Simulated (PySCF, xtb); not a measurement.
Zn(Et)2 (C₄H₁₀Zn), SMILES C[CH2][Zn][CH2]C.

GFN2-xTB (xtb) at its own geometry gives an orbital gap of 4.01 eV and a dipole moment of 0.14 D.

Geometry: PBE-D3(BJ)/def2-SVP. The isomer is the one that the SMILES or the coordinates give; other isomers of the formula were not compared. The values are those of a single conformer.

What does PBE/def2-TZVP run with PySCF give? (Estimate from the structure and the level; the computed values follow.)

gap 4.63 eV (levels -5.42 and -0.79 eV), dipole 0.08 D.
